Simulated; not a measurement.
The numbers below are computed, except where a source is named.
Question: All-electron atom: the seaborgium ion Sg12+ in [Rn] 5f8 (the NIST ground configuration). Level of theory: scalar-relativistic Kohn-Sham, LB94 model potential, spin-polarised, spherical densities, finite nucleus; open shells are filled with parallel spins first (spin-orbit coupling, left out, can overturn this in heavy ions); Fermi nuclear charge, rms radius 5.97 fm (estimated from 0.836 A^(1/3) + 0.57 fm) (a radial shooting solver on a logarithmic mesh with Libxc functionals). Some entries of the table are withheld. Estimate them.

| orbital | occ. | eigenvalue (Ry) | <r> (bohr) |
|---|---|---|---|
| 1s down | 1 | -12232.91 | 0.01085 |
| 1s up | 1 | -12232.91 | 0.01085 |
| 2s down | 1 | -2441.076 | 0.04551 |
| 2s up | 1 | -2441.072 | 0.04551 |
| 2p down | 3 | -1906.705 | 0.04458 |
| 2p up | 3 | -1906.701 | 0.04458 |
| 3s up | 1 | -657.4554 | 0.1182 |
| 3s down | 1 | -657.4240 | 0.1182 |
| 3p up | 3 | -513.6683 | 0.1261 |
| 3p down | 3 | -513.6235 | 0.1260 |
| 3d up | 5 | -415.6851 | 0.1157 |
| 3d down | 5 | -415.6548 | 0.1157 |
| 4s up | 1 | -194.5337 | 0.2529 |
| 4s down | 1 | -194.4491 | 0.2529 |
| 4p up | 3 | -147.9689 | 0.2792 |
| 4p down | 3 | -147.9194 | 0.2794 |
| 4d up | 5 | -110.6617 | 0.2880 |
| 4d down | 5 | -110.6178 | 0.2881 |
| 4f up | 7 | -74.48907 | 0.2750 |
| 4f down | 7 | -74.41899 | 0.2752 |
| 5s up | 1 | -60.40685 | 0.5019 |
| 5s down | 1 | -60.34823 | 0.5009 |
| 5p up | 3 | -44.91726 | 0.5727 |
| 5p down | 3 | -44.77936 | 0.5712 |
| 5d up | 5 | -31.51169 | 0.6448 |
| 5d down | 5 | -31.31047 | 0.6425 |
| 6s up | 1 | -22.37551 | 0.9898 |
| 6s down | 1 | -22.08438 | 0.9924 |
| 5f up | 7 | -18.88677 | 0.7624 |
| 5f down | 1 | -18.63726 | 0.7598 |
| 6p up | 3 | -17.61608 | (1) |
| 6p down | 3 | -17.37701 | (2) |
| 6d up | 0 | (3) | 1.378 |
| 6d down | 0 | (4) | 1.390 |
| 7s up | 0 | -11.60366 | 1.772 |
| 7s down | 0 | -11.51888 | 1.781 |

Answer: 
(1) 6p up <r> (bohr): 1.159
(2) 6p down <r> (bohr): 1.166
(3) 6d up eigenvalue (Ry): -13.29937
(4) 6d down eigenvalue (Ry): -13.13490

Time and hardware: the calculation behind this took 0.43 s of wall time on one thread (processor not recorded).
